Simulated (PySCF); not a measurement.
Gas-phase reaction: CH3Si(OH)3 + 2 H3SiOCH3 + 6 C3H4 (cyclic) = 2 C6H5OH (phenol) + 3 (CH3)3SiOH

Method: PySCF energies plus ideal-gas RRHO corrections (1 bar). † marks an energy on the PBE0/def2-TZVP geometry and frequencies; other levels use their own. MP2 and CCSD(T) freeze the core. 6-31G* has spherical d functions here. All species are closed-shell singlets. CH3Si(OH)3: computed as isolated molecules; such fragments, hydroxides, amides, oligomers or adducts are transient or little studied in the gas. MP2 isn't extrapolated to the basis-set limit. CCSD(T) isn't extrapolated to the basis-set limit.

PBE/def2-SVP gives ΔH°(298 K) = -1787 kJ.

**Question.** What do MP2/def2-TZVPP†, CCSD(T)/def2-SVP†, HF/6-31G* give?

**Answer.** MP2/def2-TZVPP†: -1844 kJ; CCSD(T)/def2-SVP†: -1736 kJ; HF/6-31G*: -1734 kJ. For scale, ΔH°(298 K) is -1787 kJ at this level, -1792 kJ at ωB97M-V/def2-TZVP†, and runs from -1956 to -1260 kJ over the 18 levels computed († marks an energy on the PBE0/def2-TZVP geometry).
